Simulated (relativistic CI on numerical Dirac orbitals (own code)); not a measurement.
**Energy levels of Ac⁸⁴⁺**

Computed by Dirac-Coulomb-Breit CI, orbitals from a KLI potential per configuration, model QED (radiative potential, 1s self-energy scaled to tabulated hydrogen-like ionisation energies), unscaled Slater integrals (own radial code, finite nucleus).

Configurations in the expansion (outside the closed core 1s2): 2s²2p, 2s2p², 2p³, 2s²3s, 2p²3s, 2s²3p, 2p²3p, 2s²3d, 2p²3d, 2s2p3s, 2s2p3p, 2s2p3d, 2s²4s, 2s²4p, 2s²4d, 2s²4f. Levels of other configurations are missing.

The lowest level is 2s²2p ²P°1/2, with 100 % of that term; Hund's rules for 2s²2p give ²P° with J = 1/2, in agreement.

```
No.  Configuration  Term    J   E (eV)    %  Next component (%)  Landé g
  1          2s²2p   ²P°  1/2      0.0  100                        0.588
  2          2s2p²    ⁴P  1/2    383.4   47               32 ²S    1.963
  3          2s²2p   ²P°  3/2   3479.6   99           1 2p³ ²P°    1.279
  4          2s2p²    ⁴P  3/2   3752.0   89                8 ²D    1.593
  5          2s2p²    ²D  5/2   3795.5   65               35 ⁴P    1.277
  6          2s2p²    ²P  1/2   3895.1   68               32 ⁴P    1.276
  7          2s2p²    ²D  3/2   3895.6   60               39 ²P    0.960
  8            2p³   ²P°  3/2   4287.7   49              27 ²D°    1.287
  9          2s2p²    ⁴P  5/2   7250.1   65               35 ²D    1.402
 10          2s2p²    ²S  1/2   7393.3   67               21 ⁴P    1.905
 11          2s2p²    ²P  3/2   7394.0   57               32 ²D    1.151
 12            2p³   ⁴S°  3/2   7700.4   56              44 ²D°    1.418
 13            2p³   ²D°  5/2   7721.9  100                        1.141
 14            2p³   ²P°  1/2   7800.2  100                        0.588
 15            2p³   ²P°  3/2  11237.5   51              28 ²D°    1.273
 16          2s²3s    ²S  1/2  16591.9   98          1 2p²3s ²S    1.969
 17          2s²3p   ²P°  1/2  16714.3   97        1 2s2p3s ²P°    0.643
 18         2s2p3s   ⁴P°  1/2  16849.9   86              13 ²P°    2.344
 19         2s2p3s   ⁴P°  3/2  16883.0   57              43 ²P°    1.500
 20         2s2p3s   ²P°  1/2  16928.0   96               3 ⁴P°    0.646
 21         2s2p3p    ⁴D  1/2  16952.5   72               22 ²P    0.239
 22         2s2p3p    ⁴D  3/2  16985.1   38               35 ²D    1.055
 23         2s2p3p    ⁴P  1/2  17053.0   44               31 ²S    1.871
 24          2p²3s    ⁴P  1/2  17301.1   44               32 ²S    1.971
 25          2p²3p   ²P°  1/2  17394.5   46              37 ⁴D°    0.633
 26          2s²3p   ²P°  3/2  17741.9   98         1 2p²3p ²P°    1.310
 27          2s²3d    ²D  3/2  17811.3   98          1 2p²3d ²D    0.777
 28         2s2p3p    ⁴P  3/2  17998.5   31               26 ⁴D    1.378
 29         2s2p3p    ²D  5/2  18031.3   39               37 ⁴D    1.282
 30         2s2p3p    ²D  3/2  18041.5   42               26 ²P    1.228
```

Energies count from the lowest computed level; ° marks odd parity.

The mean weight of the leading LS term, summed over parents, in these 30 levels is 69 %, and that of the leading jj configuration (from the same eigenvectors) 99 %, so jj coupling describes them better and the LS labels are nominal.

At this charge energies of transitions that change n are usually good to better than 1 %, and those within a shell (Δn = 0) to a few per cent.

LS names give the leading component of a level, which can be under half, so a name can repeat, a term be missing and a line seem to break the LS rules.

The run behind this took 0.37 s on one thread (processor not recorded).
